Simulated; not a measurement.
Consider the formal exchange of groups at the Si–H bond: `O[SiH2][GeH2][OH]` + `F/C=C(\F)C(F)(F)F` → `[OH][GeH2][SiH](O)F` + `F/C=C/C(F)(F)F`.

Isolated molecules relaxed with PBE0-D4/def2-TZVP; ΔE leaves out vibrations. CBS: MP2 limit from def2 TZ/QZ plus the TZ coupled-cluster correction, frozen cores. Double bonds are as drawn, so ΔE can hold a change between cis and trans. For Ge outer-core shells are correlated without core-valence functions, which leaves a few kJ/mol of doubt a bond. Scalar relativity is left out up to krypton. Each species was taken in one conformer, which may not be the lowest.

| species | MP2/def2-QZVPP energy (Eh) |
| --- | --- |
| `O[SiH2][GeH2][OH]` | -2518.90641 |
| `F/C=C(\F)C(F)(F)F` | -613.48210 |
| `[OH][GeH2][SiH](O)F` | -2618.15772 |
| `F/C=C/C(F)(F)F` | -514.33516 |

Problem. Work out ΔE.

Solution. ΔE = (-2618.15772) + (-514.33516) − (-2518.90641) − (-613.48210) = -0.10437 Eh = -274.0 kJ/mol. CCSD(T)/CBS gives -264.7 kJ/mol.

Largest T1 diagnostic among the species: 0.013.

From r2SCAN to r2SCAN0 (25 % exact exchange), in def2-TZVPP and without D4, ΔE moves by −4.3 kJ/mol. Leaving LDA and LC-ωPBE aside and taking each functional with its dispersion term where it has one, the values, not all of them listed here, spread over 22.8 kJ/mol, from BHLYP-D4 to revPBE-D4. At CCSD(T), def2-SVP lies +27.1 kJ/mol from the extrapolated value and def2-TZVPP +5.7 kJ/mol.

Wall-clock times of runs on species here (9 to 10 atoms): LC-wPBE/def2-TZVPP single point (3 runs), 1.9 to 3.1 s each on 2 to 8 threads; CCSD(T)/def2-TZVPP single point (4 runs), 4.6 s to 5.1 min each on 2 to 8 threads, plus one NVIDIA H100 GPU for one of the runs. They ran on Arm Neoverse V1 or Arm Neoverse V2 (where recorded). Some hosts and some GPUs were shared, and the program was a development build.
